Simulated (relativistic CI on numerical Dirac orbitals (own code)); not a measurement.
One change at a time: Rn LV

Base calculation: Dirac-Coulomb-Breit CI, orbitals from a KLI potential per configuration, model QED, unscaled Slater integrals.

Configurations in the expansion (outside the closed core [Ar] 3d10): 4s2 4p2, 4s 4p3, 4s2 4p 4d, 4p4, 4s2 4d2, 4s2 4p 4f, 4s 4p2 4d, 4s2 4f2, 4s 4p2 4f, 4p2 4d2, 4s2 4d 4f, 4p3 4d, 4s 4p 4d2, 4p2 4f2, 4p3 4f, 4s 4p 4d 4f. Levels of other configurations are missing.

Variants: (1) one mean potential for all configurations. Shifts of the energy above 4s2 4p2 3P_0, in eV, for the lowest level and the first level of each name with at least 55 % of one term (blank where a level changes its place among those of its configuration and J or its character, or is not in the variant):

| Level | Base | Δ(1) |
| --- | --- | --- |
| 4s2 4p2 3P_0 | 0.000 | 0.000 |
| 4s2 4p2 3P_1 | 210.016 | +0.005 |
| 4s2 4p2 1D_2 | 215.433 | +0.005 |
| 4s2 4p 4d 3F°_2 | 406.418 | -0.006 |
| 4s2 4p2 3P_2 | 429.594 | +0.010 |
| 4s2 4p2 1S_0 | 441.261 | +0.009 |
| 4s 4p3 3D°_3 | 555.638 | +0.057 |
| 4s 4p3 3P°_0 | 562.895 | +0.055 |
| 4s 4p3 1D°_2 | 574.970 | +0.052 |
| 4s2 4p 4d 3P°_0 | 639.952 | -0.008 |
| 4s2 4p 4d 3F°_4 | 668.829 | -0.017 |
| 4s2 4p 4f 3G_3 | 676.008 | -0.184 |
| 4s2 4p 4d 3D°_3 | 692.013 | -0.012 |
| 4s2 4p 4d 1P°_1 | 695.694 | -0.009 |
| 4p4 3P_2 | 702.777 | +0.106 |
| 4s 4p2 4d 5D_0 | 734.890 | +0.041 |
| 4s 4p2 4d 3P_0 | 788.125 | +0.039 |
| 4s 4p2 4d 3G_5 | 791.348 | +0.035 |

At this charge energies of transitions that change n are usually good to better than 1 %, and those within a shell (Δn = 0) to a few per cent.

Ionisation energy from the two ground configurations alone: base 3432.72 eV. The NIST ASD value (theoretical) is 3433 eV.

LS names give the leading component of a level, which can be under half, so a name can repeat, a term be missing and a line seem to break the LS rules.

Run times: of two timed runs behind this, the shorter took 0.84 s of wall time and the longer 1.3 s, on one thread (processor not recorded).
